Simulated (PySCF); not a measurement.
The numbers below are computed, except where a source is named.
# SiGeH6N2Cl

SiGeH6N2Cl is a small molecule (built as: Ge site whose three back bonds go to NHSiH3, Cl, H; end group NH), neutral, doublet. The structure, one conformer, was relaxed in the gas phase by PBE0-D3(BJ)/def2-SVP. No frequency run checks that it is a minimum.

SMILES: [NH][GeH]([Cl])[NH][SiH3]

```xyz
11

Ge   -1.349   -0.829    0.221
N     0.297   -0.710   -0.528
Si    1.459    0.561   -0.251
Cl   -1.206   -1.427    2.310
N    -2.124    0.852    0.127
H    -2.191   -1.878   -0.504
H     0.586   -1.524   -1.063
H     1.851    1.243   -1.522
H     0.793    1.544    0.654
H     2.706    0.052    0.398
H    -2.008    1.334    1.031
```
Atom numbers follow the order of the file, from 1.

EPR values by unrestricted B3LYP, IGLO-III on Cl N Si, def2-TZVP-core on Ge, pcH-1 on H (-core: s and p functions uncontracted, three tight s functions added).

Problem. Predict g and the largest hyperfine couplings. Where does the spin sit?

Solution. g = 2.0005, 2.0031, 2.0070. The spin sits on N5 (103 %, bonded to 1 Ge + 1 H) by Mulliken populations.
| atom | isotope | isotropic (MHz) | dipolar, principal values (MHz) |
| --- | --- | --- | --- |
| N5 | 14N | 26.8 | -42.7, -41.0, 83.7 |
| H11 | 1H | -58.5 | -51.6, -8.8, 60.4 |
| H6 | 1H | 21.9 | -3.4, -2.6, 6.0 |
| Ge1 | 73Ge | 21.3 | -0.7, -0.4, 1.2 |
| N2 | 14N | 10.0 | -1.6, -1.5, 3.0 |
| H9 | 1H | 5.8 | -3.4, -2.7, 6.1 |

Problem. How do the isotropic couplings move with BHandHLYP?

Solution. N5 26.8 to 36.4 MHz, H11 -58.5 to -67.3 MHz, H6 21.9 to 16.6 MHz, Ge1 21.3 to 24.1 MHz.

Hyperfine couplings lack scalar relativity, which matters from Cu on.

The 2 runs behind this took 6.7 min in all, one thread each of Arm Neoverse V1 on a shared host, launched as `OMP_NUM_THREADS=1 python cluster_run.py task.json out`.
